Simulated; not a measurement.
System: C4H6O2, net charge 0, singlet state. SMILES: C(C(=O)C)(C)=O
Structure (B3LYP-D3(BJ)/def2-TZVP minimum search):
```
C
O 1 1.2079
C 1 1.5003 2 124.27
H 3 1.0870 1 109.70 2 0.00
H 3 1.0918 4 110.55 1 121.42
H 3 1.0918 4 110.55 5 117.17
C 1 1.5499 2 119.32 3 -180.00
O 7 1.2079 1 119.32 2 -180.00
C 7 1.5003 8 124.27 1 -180.00
H 9 1.0870 7 109.70 8 0.00
H 9 1.0918 10 110.55 7 -121.42
H 9 1.0918 10 110.55 11 -117.17
```
Charge 0, spin multiplicity 1.

Wanted: vertical electron affinity (to the doublet state of charge -1; a negative value means that the extra electron is unbound and the number depends on the basis; each state is the SCF solution reached for its spin), in eV. Cores are frozen in the correlated levels unless marked. Open shells are spin-unrestricted. Spin-orbit coupling is left out. Non-relativistic. Anions need diffuse functions: aug- sets have them; def2-D sets add few. 

| level | program | vertical electron affinity (eV) |
|---|---|---|
| HF/aug-cc-pVDZ | unnamed code | -0.56 |
| HF/aug-cc-pVTZ | unnamed code | -0.55 |
| r2SCAN/def2-TZVPD | unnamed code | 0.46 |
| PBE0/def2-TZVPD | unnamed code | 0.40 |
| BHLYP/def2-TZVPD | unnamed code | 0.25 |
| B2PLYP/def2-TZVPD | unnamed code | 0.22 |
| SCS-MP2/aug-cc-pVDZ | unnamed code | -0.23 |
| CCSD/aug-cc-pVDZ | unnamed code | -0.07 |
| CCSD(T)/aug-cc-pVDZ | unnamed code | -0.04 |
